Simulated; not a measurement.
One geometry of Co(CCH)(CO)4 (C₆HCoO₄), several levels of theory.

```yaml
crystal:
  periodic: [false, false, false]
  atoms:
    - {symbol: Co, position_ang: [0.001167, 0.004946, -0.529181]}
    - {symbol: C, position_ang: [-0.002943, -0.012817, 1.367422]}
    - {symbol: C, position_ang: [-0.005900, -0.024073, 2.597110]}
    - {symbol: H, position_ang: [-0.008312, -0.034192, 3.678528]}
    - {symbol: C, position_ang: [0.004087, 0.022435, -2.308944]}
    - {symbol: O, position_ang: [0.005834, 0.033894, -3.462813]}
    - {symbol: C, position_ang: [1.790616, 0.002011, -0.318670]}
    - {symbol: O, position_ang: [2.926860, -0.000626, -0.120135]}
    - {symbol: C, position_ang: [-0.893492, 1.553141, -0.308527]}
    - {symbol: O, position_ang: [-1.461732, 2.535811, -0.103682]}
    - {symbol: C, position_ang: [-0.893928, -1.547082, -0.338529]}
    - {symbol: O, position_ang: [-1.462268, -2.533440, -0.152609]}
basis:
  gaussian: {orbitals: def2-SVP, initial_orbitals: start.molden}
hamiltonian: {xc: pbe0, dispersion: d4}
scf: {omitted_lower_state_checks: [starts]}
output: {orbitals: {seedname: orbitals}}
```

The file start.molden holds the orbitals of an earlier run on this structure, at another level or in another basis.

```sh
$ dft run in.yaml --threads 2 --pin off --events-out ev --progress --plain --max-ram 22528MiB --backend cpu
```

Output, abridged:

```
Functional definition: PBE0
1763 factors; integrals over basis functions are off by at most 1.4e-3 eV
mean field evaluation 1: about -52012.7684 eV, gradient 1.4e1 eV
mean field evaluation 2: about -52013.1013 eV, gradient 3.3e-1 eV
mean field evaluation 4: about -52013.7082 eV, gradient 4.1e-3 eV
mean field -52013.70826543 eV, -1911.4685225968 hartree, gradient 6.3e-5 eV, S^2 0.000000; 0 other end points of the search recorded, 0 dependent functions left out
reference -52013.70829103 eV, -1911.4685235374 hartree; 48, 48 occupied and 128, 128 virtual orbitals, 1763 factors
Total energy: -52014.06706026 eV, -1911.4817080636 hartree
Checks for a lower state left out: starts
```

It took 5.5 s on 2 threads of AMD EPYC 7R13 on a shared host, peak host memory 0.57 GiB.

First input, but with `hamiltonian: {xc: {text: "exchange = 0.50*pbe_x + 0.50*exact_x\ncorrelation = pbe_c"}}` (abridged; 6.5 s):

```
Functional definition: unnamed
mean field -52011.96970043 eV, -1911.4046315114 hartree, gradient 8.8e-6 eV, S^2 0.000000
Total energy: -52011.96971695 eV, -1911.4046321186 hartree
Checks for a lower state left out: starts
```

First input, but with `hamiltonian: {xc: {text: "exchange = 0.65*pbe_x + 0.35*exact_x\ncorrelation = pbe_c"}}` (abridged; 6.5 s):

```
Functional definition: unnamed
mean field -52012.92544409 eV, -1911.4397544433 hartree, gradient 1.9e-5 eV, S^2 0.000000
Total energy: -52012.92546601 eV, -1911.4397552488 hartree
Checks for a lower state left out: starts
```

As the first input, with `gaussian: {orbitals: def2-TZVP, initial_orbitals: start.molden}`, `hamiltonian: {xc: r2scan, dispersion: d4}` (abridged; 3 s, on the card):

```
Functional definition: r2SCAN
mean field -52051.97534454 eV, -1912.8748118157 hartree, gradient 1.8e-5 eV, S^2 0.000000
Total energy: -52052.08716046 eV, -1912.8789209751 hartree
Checks for a lower state left out: starts
```

The first input with `hamiltonian: {xc: {text: "exchange = 0.95*pbe_x + 0.05*exact_x\ncorrelation = pbe_c"}}` (abridged; 5.5 s):

```
Functional definition: unnamed
mean field -52015.62462870 eV, -1911.5389476482 hartree, gradient 1.6e-5 eV, S^2 0.000000
Total energy: -52015.62466189 eV, -1911.5389488676 hartree
Checks for a lower state left out: starts
```

Geometry: PBE-D4/def2-SVP.
